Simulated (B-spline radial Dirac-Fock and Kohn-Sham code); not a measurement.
**M4 emission of Po**

System: the free polonium atom in the configuration [Xe] 4f14 5d10 6s2 6p4.

Model: independent-particle radiative and Coulomb Auger rates from relativistic LDA hole-state orbitals, with Dirac-Fock energies. Program: a radial atomic solver.

| line | multipole | energy (eV) | rate (s⁻¹) | share (%) |
| --- | --- | --- | --- | --- |
| Mζ2 | E1 | 1936.6 | 5.82e+12 | 3.97 |
| M4-N3 | E1 | 2074.3 | 5.89e+11 | 0.401 |
| Mβ | E1 | 2612.1 | 1.39e+14 | 94.7 |
| M4-O2 | E1 | 2661.7 | 1.17e+12 | 0.796 |
| M4-O3 | E1 | – | 1.17e+11 | 0.0795 |
| M4-P2 | E1 | 2792.4 | 9.18e+10 | 0.0625 |

The listed lines hold 100.0 % of the radiative rate. A dash stands for an energy that rests on an unreliable hole state. The radiative width is 0.0967 eV in the length form and 0.0975 eV in the velocity form; the two differ because the transition energies are not eigenvalue differences of the potential that gave the orbitals.

Values without a named source are computed, but for edge energies of neutral atoms, which are taken from tables.
